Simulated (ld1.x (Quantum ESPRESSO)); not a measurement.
**Pseudopotential generation for xenon: PAW, BLYP, scalar-relativistic.**

```json
{"Element": "xenon", "Generator": "ld1.x (Quantum ESPRESSO) 7.5", "Type": "PAW", "Functional": "BLYP", "Relativity": "scalar-relativistic", "Frozen core": "[Kr]", "Valence charge": "18", "Reference configuration": "4d10 5s2 5p6", "Partial waves": "5s (bound): rcut 1.25, rcutus 1.30 bohr; 5s channel at -0.35 Ry: rcut 1.25, rcutus 1.30 bohr; 5p (bound): rcut 1.65, rcutus 2.05 bohr; 5p channel at 1.25 Ry: rcut 1.65, rcutus 2.05 bohr; 4d (bound): rcut 0.85, rcutus 1.00 bohr; 4d channel at 0.75 Ry: rcut 0.85, rcutus 1.00 bohr", "Local potential": "all-electron potential smoothed inside 1.50 bohr (lloc = -1)", "Core correction": "Bessel-smoothed model core, default radius (core density twice the valence density)", "Augmentation charge": "PSQ, inside the norm-conserving radii"}
```

All-electron outer shells of the reference configuration (BLYP, scalar-relativistic, ld1.x):

```json
{"shell": "4s", "level (eV)": "-197.15", "outermost node (bohr)": "0.36", "outermost maximum (bohr)": "0.66"}
{"shell": "4p", "level (eV)": "-140.98", "outermost node (bohr)": "0.36", "outermost maximum (bohr)": "0.69"}
{"shell": "4d", "level (eV)": "-59.17", "outermost node (bohr)": "0.34", "outermost maximum (bohr)": "0.75"}
{"shell": "5s", "level (eV)": "-19.61", "outermost node (bohr)": "0.85", "outermost maximum (bohr)": "1.63"}
{"shell": "5p", "level (eV)": "-8.05", "outermost node (bohr)": "0.92", "outermost maximum (bohr)": "1.91"}
```

Question: Is a potential produced?

Answer: No. ld1.x (Quantum ESPRESSO) 7.5 stopped with "run_pseudo: Errors in PS-KS equation": the pseudo-atom solver did not find the valence states with the expected number of nodes, which is the usual sign of a ghost state. Before that it printed "Warning: n=1, l=0 expected 0 nodes, found 1".

Timing: the run behind this lasted 0.87 s of wall time on one thread (processor not recorded).
